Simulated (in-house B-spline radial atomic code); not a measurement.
Orbital energies and mean radii along the 17-electron series, configuration [Ne] 3s2 3p5. The effective charge is n√(-2ε), a non-relativistic measure. Computed with an all-electron radial atomic-structure program (B-spline basis): Dirac-Hartree-Fock, average of the configuration, finite nuclei.

| ion | Z | energy of 2p1/2 (Eh) | mean radius of 2p1/2 (bohr) | energy of 2s1/2 (Eh) | mean radius of 2s1/2 (bohr) | effective charge of 2p1/2 |
| --- | --- | --- | --- | --- | --- | --- |
| Th73+ | 90 | -958.83 | 0.047063 | -985.33 | 0.057887 | 87.582 |
| Pa74+ | 91 | -987.06 | 0.046221 | -1014.08 | 0.056932 | 88.862 |
| U75+ | 92 | -1015.91 | 0.045394 | -1043.41 | 0.055998 | 90.151 |
| Np76+ | 93 | -1045.42 | 0.044581 | -1073.47 | 0.055075 | 91.451 |
| Pu77+ | 94 | -1075.59 | 0.04378 | -1104.11 | 0.054172 | 92.762 |
| Am78+ | 95 | -1106.45 | 0.042992 | -1135.5 | 0.053282 | 94.083 |
| Cm79+ | 96 | -1138.03 | 0.042215 | -1167.63 | 0.052405 | 95.416 |
| Bk80+ | 97 | -1170.33 | 0.04145 | -1200.47 | 0.051542 | 96.761 |
| Cf81+ | 98 | -1203.39 | 0.040696 | -1234.04 | 0.050694 | 98.118 |
| Es82+ | 99 | -1237.23 | 0.039952 | -1268.4 | 0.049858 | 99.488 |
| Fm83+ | 100 | -1271.88 | 0.039218 | -1303.55 | 0.049035 | 100.87 |
| Md84+ | 101 | -1307.37 | 0.038494 | -1339.54 | 0.048223 | 102.27 |
| No85+ | 102 | -1343.72 | 0.037778 | -1376.38 | 0.047423 | 103.68 |
| Lr86+ | 103 | -1380.96 | 0.037072 | -1414.07 | 0.046635 | 105.11 |
| Rf87+ | 104 | -1419.14 | 0.036373 | -1452.71 | 0.045856 | 106.55 |
| Db88+ | 105 | -1458.29 | 0.035683 | -1492.3 | 0.045087 | 108.01 |
| Sg89+ | 106 | -1498.45 | 0.034999 | -1532.86 | 0.044328 | 109.49 |
| Bh90+ | 107 | -1539.66 | 0.034323 | -1574.44 | 0.043579 | 110.98 |

How does the screening of 2p1/2 change?

Z less the effective charge goes from 2.42 at Z = 90 to -3.98 at Z = 107; as the effective charge is taken from the energy by the non-relativistic formula, relativistic binding enters this too.

Cost: 18 timed runs behind this needed 0.34 to 0.73 s of wall time each (median 0.45 s), on one thread (processor not recorded).
